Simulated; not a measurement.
Reactions of CH₃BFNS (`N=CB(F)S`).

Program: an electronic-structure code. Geometries: PBE0-D4/def2-TZVP. ΔE: electronic, gas phase. CCSD(T)/CBS is the MP2 limit (def2-TZVPP, def2-QZVPP) plus CCSD(T) − MP2 in def2-TZVPP, frozen cores. This one scheme is used for every species. Functionals use def2-TZVPP. B3LYP here is the variant with VWN-RPA as its local correlation; programs differ in this. For Ge outer-core shells are correlated without core-valence functions, which leaves a few kJ/mol of doubt a bond. Scalar relativity is left out up to krypton. One conformer a species, not always the lowest.

```json
{"reaction": "`N=CB(F)S` + `C=CN(C)C` → `CN(C)B(F)S` + `C=CC=N`", "CCSD(T)/CBS(def2) (kcal/mol)": "?"}
{"reaction": "`N=CB(F)S` + `N[SiH2]N` → `N=C[SiH](N)N` + `FBS`", "CCSD(T)/CBS(def2) (kcal/mol)": "0.8"}
{"reaction": "`N=CB(F)S` + `[SH][GeH3]` → `FBS` + `N=[CH][GeH2][SH]`", "CCSD(T)/CBS(def2) (kcal/mol)": "4.6"}
{"reaction": "`N=CB(F)S` + `O[SiH3]` → `FB(S)O[SiH3]` + `C=N`", "CCSD(T)/CBS(def2) (kcal/mol)": "-29.8"}
{"reaction": "`N=CB(F)S` + H–F → `FB(F)S` + `C=N`", "CCSD(T)/CBS(def2) (kcal/mol)": "-30.8"}
```

(1) Fill in the missing values. (Estimate.)

Largest T1 diagnostic: 0.014, for `N=CB(F)S`.

## Answers

(1) The program gave: `N=CB(F)S` + `C=CN(C)C` → `CN(C)B(F)S` + `C=CC=N`: -30.5 kcal/mol.

Wall times of runs on species here: PBE0-D4/def2-TZVP vibrational analysis (11 runs), 1.2 s to 3.2 min each. They ran on 2 to 4 threads of various AMD EPYC, Arm Neoverse and Intel Xeon processors (where recorded). Some shared hosts; development build.
